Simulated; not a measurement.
## Nudged elastic band run: B2H8SiSn

input.yaml

```yaml
crystal:
  periodic: [false, false, false]
  atoms:
    - { symbol: B, position_ang: [-0.259776, 0.542569, -0.785891] }
    - { symbol: Si, position_ang: [-1.183977, 1.197761, 0.825804] }
    - { symbol: Sn, position_ang: [0.980322, -0.171526, 1.045896] }
    - { symbol: B, position_ang: [0.249581, -1.095882, -1.077246] }
    - { symbol: H, position_ang: [-0.82423, -0.404137, -1.525606] }
    - { symbol: H, position_ang: [0.385155, 1.392847, -1.37304] }
    - { symbol: H, position_ang: [-2.221609, 0.403761, 1.569864] }
    - { symbol: H, position_ang: [-1.195584, 2.65559, 1.177511] }
    - { symbol: H, position_ang: [0.812879, -1.64114, 1.894066] }
    - { symbol: H, position_ang: [2.583626, 0.389146, 0.880937] }
    - { symbol: H, position_ang: [1.075461, -1.242513, -1.957932] }
    - { symbol: H, position_ang: [-0.324847, -2.081577, -0.640463] }
basis:
  gaussian: { orbitals: def2-SVP }
hamiltonian:
  xc: lda
neb:
  order_check: false
  images: 5
  f_tol: 0.05
  max_iterations: 60
  final_atoms:
    - { symbol: B, position_ang: [-1.46506926, 0.23496232, -0.57890011] }
    - { symbol: Si, position_ang: [-0.3716034, 1.41172844, 0.60078473] }
    - { symbol: Sn, position_ang: [1.03434494, -0.38440786, 1.53865107] }
    - { symbol: B, position_ang: [0.31141195, -0.15590621, -0.76614673] }
    - { symbol: H, position_ang: [-2.14925748, -0.51805974, 0.09811184] }
    - { symbol: H, position_ang: [-2.00268286, 0.87493756, -1.46619121] }
    - { symbol: H, position_ang: [-0.74763072, -0.69695823, -1.30264199] }
    - { symbol: H, position_ang: [0.61402729, 2.410442, 0.03169151] }
    - { symbol: H, position_ang: [0.28255653, -1.785972, 2.19102329] }
    - { symbol: H, position_ang: [2.74252469, -0.50460687, 1.71690469] }
    - { symbol: H, position_ang: [1.03052424, 0.3420818, -1.60783621] }
    - { symbol: H, position_ang: [0.79785508, -1.2833422, -0.42155088] }
  initial_path:
    images:
      - { positions_ang: [[-0.259776, 0.542569, -0.785891], [-1.183977, 1.197761, 0.825804], [0.980322, -0.171526, 1.045896], [0.249581, -1.095882, -1.077246], [-0.82423, -0.404137, -1.525606], [0.385155, 1.392847, -1.37304], [-2.221609, 0.403761, 1.569864], [-1.195584, 2.65559, 1.177511], [0.812879, -1.64114, 1.894066], [2.583626, 0.389146, 0.880937], [1.075461, -1.242513, -1.957932], [-0.324847, -2.081577, -0.640463]] }
      - { positions_ang: [[-0.55063938, 0.89240103, -0.82498527], [-1.0956525, 1.12765894, 0.84821654], [0.99321291, -0.30433304, 1.00019439], [0.43137971, -1.44663409, -0.91688686], [-1.01112639, 0.01825497, -1.61925511], [-0.11641424, 1.86522385, -1.29687815], [-2.00223355, 0.39290943, 0.96311939], [-1.00380889, 2.48429144, 1.37994337], [0.94705691, -1.51864936, 2.11316355], [2.55930719, 0.36541943, 0.77013193], [1.22407364, -1.82902049, -1.54749789], [-0.2981544, -2.10262311, -0.83536589]] }
      - { positions_ang: [[-0.84150277, 1.24223306, -0.86407954], [-1.00732801, 1.05755687, 0.87062909], [1.00610381, -0.43714007, 0.95449277], [0.61317842, -1.79738618, -0.75652772], [-1.19802277, 0.44064694, -1.71290422], [-0.61798349, 2.33760069, -1.22071631], [-1.7828581, 0.38205786, 0.35637478], [-0.81203378, 2.31299287, 1.58237574], [1.08123482, -1.39615872, 2.3322611], [2.53498837, 0.34169287, 0.65932686], [1.37268629, -2.41552797, -1.13706377], [-0.2714618, -2.12366923, -1.03026878]] }
      - { positions_ang: [[-1.13236615, 1.59206508, -0.9031738], [-0.91900351, 0.98745481, 0.89304163], [1.01899472, -0.56994711, 0.90879116], [0.79497712, -2.14813827, -0.59616859], [-1.38491916, 0.86303892, -1.80655333], [-1.11955273, 2.80997754, -1.14455446], [-1.56348265, 0.37120629, -0.25036984], [-0.62025867, 2.14169431, 1.78480811], [1.21541273, -1.27366807, 2.55135865], [2.51066956, 0.3179663, 0.54852179], [1.52129893, -3.00203546, -0.72662966], [-0.2447692, -2.14471534, -1.22517168]] }
      - { positions_ang: [[-1.24326719, 1.1396975, -0.79508257], [-0.7365368, 1.12887935, 0.79562266], [1.02411146, -0.50810069, 1.11874446], [0.63378873, -1.48406092, -0.65282797], [-1.6396986, 0.4026727, -1.17166494], [-1.41392944, 2.16496421, -1.25176671], [-1.29153201, 0.01515145, -0.60112722], [-0.20883001, 2.23127687, 1.20043591], [0.90446066, -1.44443605, 2.43124687], [2.5879546, 0.04377525, 0.93798275], [1.35770737, -1.88732971, -1.02036518], [0.10277223, -1.85759096, -0.95729808]] }
      - { positions_ang: [[-1.35416823, 0.68732991, -0.68699134], [-0.5540701, 1.2703039, 0.69820369], [1.0292282, -0.44625428, 1.32869776], [0.47260034, -0.81998356, -0.70948735], [-1.89447804, -0.05769352, -0.53677655], [-1.70830615, 1.51995088, -1.35897896], [-1.01958137, -0.34090339, -0.95188461], [0.20259864, 2.32085943, 0.61606371], [0.5935086, -1.61520403, 2.31113508], [2.66523965, -0.23041581, 1.32744372], [1.1941158, -0.77262395, -1.31410069], [0.45031365, -1.57046658, -0.68942448]] }
      - { positions_ang: [[-1.46506926, 0.23496232, -0.57890011], [-0.3716034, 1.41172844, 0.60078473], [1.03434494, -0.38440786, 1.53865107], [0.31141195, -0.15590621, -0.76614673], [-2.14925748, -0.51805974, 0.09811184], [-2.00268286, 0.87493756, -1.46619121], [-0.74763072, -0.69695823, -1.30264199], [0.61402729, 2.410442, 0.03169151], [0.28255653, -1.785972, 2.19102329], [2.74252469, -0.50460687, 1.71690469], [1.03052424, 0.3420818, -1.60783621], [0.79785508, -1.2833422, -0.42155088]] }
```

Launched with:

```bash
$ dft run input.yaml --threads 2 --pin off --max-ram 3072MiB --backend cpu --events-out ev --progress --plain --runs-dir out
```

Output, in part (warnings, iteration lines):

```
NEB end point (image 0): max|allowed force component| = 1.030e-2 eV/Å (the criterion of neb.relax_end_points is 1.000e-2)
NEB end point (image 6): max|allowed force component| = 2.840e-2 eV/Å (the criterion of neb.relax_end_points is 1.000e-2)
NEB iter   1: max|band force component| = 4.047e1 eV/Å  barrier→ = 17.9479 eV  barrier← = 18.0228 eV  Δτ_max = 0.2000 Å  (196 SCF iters)
NEB iter   2: max|band force component| = 7.754e0 eV/Å  barrier→ = 7.7694 eV  barrier← = 7.8442 eV  Δτ_max = 0.2000 Å  (170 SCF iters)
NEB iter   3: max|band force component| = 4.931e0 eV/Å  barrier→ = 5.2690 eV  barrier← = 5.3439 eV  Δτ_max = 0.2000 Å  (165 SCF iters)
NEB iter   4: max|band force component| = 1.812e0 eV/Å  barrier→ = 3.5622 eV  barrier← = 3.6371 eV  Δτ_max = 0.2000 Å  (159 SCF iters)
NEB iter   5: max|band force component| = 1.153e0 eV/Å  barrier→ = 2.9510 eV  barrier← = 3.0259 eV  Δτ_max = 0.2000 Å  (143 SCF iters)
NEB iter   6: max|band force component| = 1.123e0 eV/Å  barrier→ = 3.0777 eV  barrier← = 3.1526 eV  Δτ_max = 0.2000 Å  (148 SCF iters)
NEB iter   7: max|band force component| = 9.023e-1 eV/Å  barrier→ = 3.2209 eV  barrier← = 3.2958 eV  Δτ_max = 0.2000 Å  (148 SCF iters)
NEB iter   8: max|band force component| = 8.712e-1 eV/Å  barrier→ = 3.1634 eV  barrier← = 3.2383 eV  Δτ_max = 0.1994 Å  (149 SCF iters)
NEB iter   9: max|band force component| = 1.092e0 eV/Å  barrier→ = 3.0540 eV  barrier← = 3.1289 eV  CI = image 3  Δτ_max = 0.2000 Å  (144 SCF iters)
NEB iter  10: max|band force component| = 1.139e0 eV/Å  barrier→ = 2.9076 eV  barrier← = 2.9825 eV  CI = image 3  Δτ_max = 0.2000 Å  (151 SCF iters)
NEB iter  11: max|band force component| = 9.455e-1 eV/Å  barrier→ = 2.7562 eV  barrier← = 2.8311 eV  CI = image 3  Δτ_max = 0.2000 Å  (149 SCF iters)
NEB iter  12: max|band force component| = 1.324e0 eV/Å  barrier→ = 2.6254 eV  barrier← = 2.7003 eV  CI = image 3  Δτ_max = 0.1005 Å  (159 SCF iters)
NEB iter  13: max|band force component| = 9.969e-1 eV/Å  barrier→ = 2.6119 eV  barrier← = 2.6867 eV  CI = image 3  Δτ_max = 0.2000 Å  (146 SCF iters)
NEB iter  14: max|band force component| = 1.287e0 eV/Å  barrier→ = 2.6229 eV  barrier← = 2.6977 eV  CI = image 3  Δτ_max = 0.2000 Å  (149 SCF iters)
NEB iter  15: max|band force component| = 1.522e0 eV/Å  barrier→ = 2.5016 eV  barrier← = 2.5765 eV  CI = image 3  Δτ_max = 0.2000 Å  (144 SCF iters)
NEB iter  16: max|band force component| = 1.408e0 eV/Å  barrier→ = 2.2500 eV  barrier← = 2.3249 eV  CI = image 3  Δτ_max = 0.2000 Å  (146 SCF iters)
NEB iter  17: max|band force component| = 9.670e-1 eV/Å  barrier→ = 2.0559 eV  barrier← = 2.1308 eV  CI = image 3  Δτ_max = 0.2000 Å  (150 SCF iters)
NEB iter  18: max|band force component| = 9.908e-1 eV/Å  barrier→ = 1.8455 eV  barrier← = 1.9204 eV  CI = image 3  Δτ_max = 0.2000 Å  (152 SCF iters)
NEB iter  19: max|band force component| = 9.780e-1 eV/Å  barrier→ = 1.7725 eV  barrier← = 1.8474 eV  CI = image 2  Δτ_max = 0.2000 Å  (151 SCF iters)
NEB iter  20: max|band force component| = 9.914e-1 eV/Å  barrier→ = 1.8235 eV  barrier← = 1.8984 eV  CI = image 3  Δτ_max = 0.2000 Å  (148 SCF iters)
NEB iter  21: max|band force component| = 9.194e-1 eV/Å  barrier→ = 1.8008 eV  barrier← = 1.8757 eV  CI = image 3  Δτ_max = 0.1980 Å  (150 SCF iters)
NEB iter  22: max|band force component| = 9.111e-1 eV/Å  barrier→ = 1.8450 eV  barrier← = 1.9199 eV  CI = image 3  Δτ_max = 0.2000 Å  (146 SCF iters)
NEB iter  23: max|band force component| = 6.572e-1 eV/Å  barrier→ = 1.8214 eV  barrier← = 1.8963 eV  CI = image 3  Δτ_max = 0.2000 Å  (144 SCF iters)
NEB iter  24: max|band force component| = 1.275e0 eV/Å  barrier→ = 1.7562 eV  barrier← = 1.8311 eV  CI = image 2  Δτ_max = 0.2000 Å  (151 SCF iters)
NEB iter  25: max|band force component| = 1.066e0 eV/Å  barrier→ = 1.8465 eV  barrier← = 1.9214 eV  CI = image 3  Δτ_max = 0.2000 Å  (144 SCF iters)
NEB iter  26: max|band force component| = 1.536e0 eV/Å  barrier→ = 1.7402 eV  barrier← = 1.8151 eV  CI = image 2  Δτ_max = 0.1951 Å  (154 SCF iters)
NEB iter  27: max|band force component| = 1.342e0 eV/Å  barrier→ = 2.0289 eV  barrier← = 2.1038 eV  CI = image 3  Δτ_max = 0.2000 Å  (150 SCF iters)
NEB iter  28: max|band force component| = 1.657e0 eV/Å  barrier→ = 1.7297 eV  barrier← = 1.8046 eV  CI = image 2  Δτ_max = 0.2000 Å  (147 SCF iters)
NEB iter  29: max|band force component| = 7.663e-1 eV/Å  barrier→ = 1.7586 eV  barrier← = 1.8335 eV  CI = image 3  Δτ_max = 0.2000 Å  (143 SCF iters)
NEB iter  30: max|band force component| = 1.345e0 eV/Å  barrier→ = 1.6778 eV  barrier← = 1.7527 eV  CI = image 2  Δτ_max = 0.2000 Å  (145 SCF iters)
NEB iter  31: max|band force component| = 4.269e-1 eV/Å  barrier→ = 1.7271 eV  barrier← = 1.8019 eV  CI = image 2  Δτ_max = 0.2000 Å  (148 SCF iters)
NEB iter  32: max|band force component| = 7.332e-1 eV/Å  barrier→ = 1.7468 eV  barrier← = 1.8217 eV  CI = image 2  Δτ_max = 0.1006 Å  (143 SCF iters)
NEB iter  33: max|band force component| = 5.742e-1 eV/Å  barrier→ = 1.6884 eV  barrier← = 1.7633 eV  CI = image 2  Δτ_max = 0.2000 Å  (147 SCF iters)
NEB iter  34: max|band force component| = 6.068e-1 eV/Å  barrier→ = 1.5423 eV  barrier← = 1.6172 eV  CI = image 2  Δτ_max = 0.2000 Å  (146 SCF iters)
NEB iter  35: max|band force component| = 7.811e-1 eV/Å  barrier→ = 1.6568 eV  barrier← = 1.7317 eV  CI = image 4  Δτ_max = 0.2000 Å  (146 SCF iters)
NEB iter  36: max|band force component| = 1.229e0 eV/Å  barrier→ = 1.4646 eV  barrier← = 1.5395 eV  CI = image 4  Δτ_max = 0.2000 Å  (145 SCF iters)
NEB iter  37: max|band force component| = 2.249e0 eV/Å  barrier→ = 1.3852 eV  barrier← = 1.4601 eV  CI = image 1  Δτ_max = 0.1020 Å  (152 SCF iters)
NEB iter  38: max|band force component| = 1.431e0 eV/Å  barrier→ = 1.5785 eV  barrier← = 1.6534 eV  CI = image 1  Δτ_max = 0.2000 Å  (150 SCF iters)
NEB iter  39: max|band force component| = 1.284e0 eV/Å  barrier→ = 1.7713 eV  barrier← = 1.8462 eV  CI = image 1  Δτ_max = 0.2000 Å  (151 SCF iters)
NEB iter  40: max|band force component| = 1.234e0 eV/Å  barrier→ = 1.9266 eV  barrier← = 2.0015 eV  CI = image 4  Δτ_max = 0.2000 Å  (143 SCF iters)
NEB iter  41: max|band force component| = 9.593e-1 eV/Å  barrier→ = 1.7393 eV  barrier← = 1.8141 eV  CI = image 4  Δτ_max = 0.2000 Å  (149 SCF iters)
NEB iter  42: max|band force component| = 4.933e0 eV/Å  barrier→ = 2.1477 eV  barrier← = 2.2226 eV  CI = image 1  Δτ_max = 0.1021 Å  (152 SCF iters)
NEB iter  43: max|band force component| = 1.381e0 eV/Å  barrier→ = 1.9237 eV  barrier← = 1.9986 eV  CI = image 4  Δτ_max = 0.1994 Å  (146 SCF iters)
NEB iter  44: max|band force component| = 2.513e0 eV/Å  barrier→ = 1.9691 eV  barrier← = 2.0440 eV  CI = image 1  Δτ_max = 0.2000 Å  (148 SCF iters)
NEB iter  45: max|band force component| = 9.691e-1 eV/Å  barrier→ = 2.3057 eV  barrier← = 2.3806 eV  CI = image 4  Δτ_max = 0.1996 Å  (152 SCF iters)
NEB iter  46: max|band force component| = 1.126e0 eV/Å  barrier→ = 2.3498 eV  barrier← = 2.4247 eV  CI = image 4  Δτ_max = 0.0997 Å  (152 SCF iters)
NEB iter  47: max|band force component| = 8.108e-1 eV/Å  barrier→ = 2.3190 eV  barrier← = 2.3939 eV  CI = image 4  Δτ_max = 0.1000 Å  (147 SCF iters)
NEB iter  48: max|band force component| = 6.796e-1 eV/Å  barrier→ = 2.2770 eV  barrier← = 2.3519 eV  CI = image 4  Δτ_max = 0.1010 Å  (147 SCF iters)
NEB iter  49: max|band force component| = 5.588e-1 eV/Å  barrier→ = 2.2459 eV  barrier← = 2.3208 eV  CI = image 4  Δτ_max = 0.1008 Å  (146 SCF iters)
NEB iter  50: max|band force component| = 4.814e-1 eV/Å  barrier→ = 2.2007 eV  barrier← = 2.2756 eV  CI = image 4  Δτ_max = 0.1002 Å  (147 SCF iters)
NEB iter  51: max|band force component| = 3.141e-1 eV/Å  barrier→ = 2.1526 eV  barrier← = 2.2275 eV  CI = image 4  Δτ_max = 0.1009 Å  (150 SCF iters)
NEB iter  52: max|band force component| = 2.759e-1 eV/Å  barrier→ = 2.1065 eV  barrier← = 2.1813 eV  CI = image 4  Δτ_max = 0.1010 Å  (146 SCF iters)
NEB iter  53: max|band force component| = 3.782e-1 eV/Å  barrier→ = 2.0785 eV  barrier← = 2.1533 eV  CI = image 4  Δτ_max = 0.0505 Å  (148 SCF iters)
NEB iter  54: max|band force component| = 3.832e-1 eV/Å  barrier→ = 2.0769 eV  barrier← = 2.1518 eV  CI = image 4  Δτ_max = 0.0507 Å  (150 SCF iters)
NEB iter  55: max|band force component| = 4.345e-1 eV/Å  barrier→ = 2.0640 eV  barrier← = 2.1389 eV  CI = image 4  Δτ_max = 0.0501 Å  (140 SCF iters)
NEB iter  56: max|band force component| = 4.293e-1 eV/Å  barrier→ = 2.0371 eV  barrier← = 2.1120 eV  CI = image 4  Δτ_max = 0.1008 Å  (150 SCF iters)
NEB iter  57: max|band force component| = 4.102e-1 eV/Å  barrier→ = 2.0004 eV  barrier← = 2.0752 eV  CI = image 4  Δτ_max = 0.1004 Å  (146 SCF iters)
NEB iter  58: max|band force component| = 3.852e-1 eV/Å  barrier→ = 1.9656 eV  barrier← = 2.0405 eV  CI = image 4  Δτ_max = 0.1001 Å  (147 SCF iters)
NEB iter  59: max|band force component| = 5.593e-1 eV/Å  barrier→ = 1.9176 eV  barrier← = 1.9925 eV  CI = image 4  Δτ_max = 0.0501 Å  (145 SCF iters)
NEB iter  60: max|band force component| = 3.823e-1 eV/Å  barrier→ = 1.8797 eV  barrier← = 1.9545 eV  CI = image 4  Δτ_max = 0.0505 Å  (149 SCF iters)
Error: NEB band did not converge after 60 iterations: max|band force component| = 3.82e-1 eV/Å (threshold 5.0e-2); raise `neb.max_iterations` in a new run, which can start from the last band evaluated (`neb.initial_path`, with `crystal.atoms` and `neb.final_atoms` set to its first and last images), …
```

The run ended unconverged. The band didn't meet its force threshold, so its energies are provisional: the largest band force was still 0.38 eV/Å, and over the last iterations the top moved between 1.88 and 1.97 eV. Neighbouring images lie up to 4.1 Å apart, so the band is torn or far too coarse. The orbitals stay closed-shell, which can raise the energy where a bond breaks towards radicals; this wasn't checked here.

Final band (atoms are numbered from 1 in the order of the input):

```csv
image,path coordinate (Å),energy (eV),B1–Sn3 (Å),Si2–H7 (Å),Si2–B4 (Å)
0,0.00,0.00,2.32,1.50,3.31
1,4.09,0.87,4.09,2.08,1.93
2,8.17,1.22,4.68,2.39,1.91
3,12.26,0.47,3.94,2.83,2.15
4,16.35,1.88,2.66,2.70,3.26
5,19.56,0.83,3.56,2.82,2.42
6,22.77,-0.07,3.33,2.87,2.19
```

Run time: 6.6 min on 2 threads of Arm Neoverse V2, with other jobs on the host, peak memory 0.16 GiB.
